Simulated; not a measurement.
Reactions of `[F][Al]1[BH][CH2]1`.

Isolated molecules relaxed with PBE0-D4/def2-TZVP; ΔE leaves out vibrations. CCSD(T)/CBS adds triple-zeta CCSD(T) − MP2 to the extrapolated MP2 energy (def2 sets, frozen cores). This one scheme is used for every species, atoms too. DFT in def2-TZVPP. Open shells (•) are unrestricted, without spin–orbit coupling. Spin–orbit coupling would lower the free atoms: a little for Al, B, C, F. One conformer a species, not always the lowest. Close contacts that the SMILES don't draw, and that count in the energies: H···Al 1.99 Å in `O[CH2][Al]1[BH][CH2]1`; H···Al 1.98 Å in `[PH2][Al]1[BH][CH2]1`.

| reaction | MP2/CBS(def2) (eV) | B2PLYP (eV) | CCSD/CBS(def2) (eV) | ωB97M-V (eV) | CCSD(T)/CBS(def2) (eV) |
| --- | --- | --- | --- | --- | --- |
| `[F][Al]1[BH][CH2]1` + CH₃OH → `O[CH2][Al]1[BH][CH2]1` + H–F | 2.09 | 2.17 | 2.13 | 2.09 | 2.09 |
| `[F][Al]1[BH][CH2]1` + NH₃ → `[NH2][Al]1[BH][CH2]1` + H–F | 0.98 | 1.06 | 1.00 | 1.03 | 1.00 |
| `[F][Al]1[BH][CH2]1` → Al• + B• + C• + F• + 3 H• | 27.16 | 26.20 | 25.90 | 26.54 | 26.39 |
| `[F][Al]1[BH][CH2]1` + PH₃ → `[PH2][Al]1[BH][CH2]1` + H–F | 1.23 | 1.38 | 1.31 | 1.34 | 1.26 |

Largest T1 diagnostic: 0.018, for Al•.

Wall times of runs on species here (2 to 11 atoms): PBE0-D4/def2-TZVPP single point (8 runs), 0.15 to 4.5 s each on 2 to 4 threads; PBE0-D4/def2-TZVP vibrational analysis (7 runs), 1.2 s to 3.2 min each on 2 threads. They ran on various AMD EPYC, Arm Neoverse and Intel Xeon processors (where recorded). Some hosts were shared, and the program was a development build.
